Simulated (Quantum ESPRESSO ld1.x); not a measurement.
All-electron atom: the fermium ion Fm44+ in [Kr] 4d10 4f10 (the NIST ground configuration).

Method: Dirac Kohn-Sham, PBEsol, spin-unpolarised, spherical densities, point nucleus; open shells are shared between the two j in proportion to 2j + 1; computed with ld1.x of Quantum ESPRESSO 7.5.

Energy parts (eV):
| part | energy |
|---|---|
| total | -919133 |
| kinetic | 1199437 |
| electron-nucleus | -2336095 |
| Hartree | 230595 |
| exchange-correlation | -13070 |

Orbitals (lengths in bohr, moments of r in powers of bohr):
orbital,occ.,eigenvalue (eV),<r^4>
1s1/2,2,-144321,1.230e-07
2s1/2,2,-29274.3,0.00001594
2p1/2,2,-28349.6,8.880e-06
2p3/2,4,-22490.7,0.00001964
3s1/2,2,-8856.76,0.0005596
3p1/2,2,-8441.87,0.0004670
3p3/2,4,-7052.08,0.0008243
3d3/2,4,-6427.86,0.0005074
3d5/2,6,-6160.44,0.0005927
4s1/2,2,-3530.82,0.009914
4p1/2,2,-3340.40,0.009735
4p3/2,4,-2936.22,0.01546
4d3/2,4,-2645.07,0.01454
4d5/2,6,-2570.41,0.01632
4f5/2,4.28571,-2197.50,0.01272
4f7/2,5.71429,-2175.34,0.01338

The highest occupied level is 4f7/2 at -2175.3 eV. Summed over all electrons, <r^2> = 3.041 bohr^2, which gives a Langevin (diamagnetic) susceptibility term of -2.41 x 10^-6 cm^3/mol. For comparison, the ionisation energy in NIST's Atomic Spectra Database is 2120 eV (theoretical). In exact Kohn-Sham theory the highest level is minus the ionisation energy, but local and semilocal functionals leave it too shallow, through self-interaction and a potential that decays too fast; potentials with the right tail come closer. The density falls to 0.001 e/bohr^3 at r = 0.92 bohr.

Beside tabulated values, note that spin-unpolarised runs miss the spin-polarisation part of the exchange energy of open shells.

The run behind this took 0.69 s on one thread (processor not recorded).
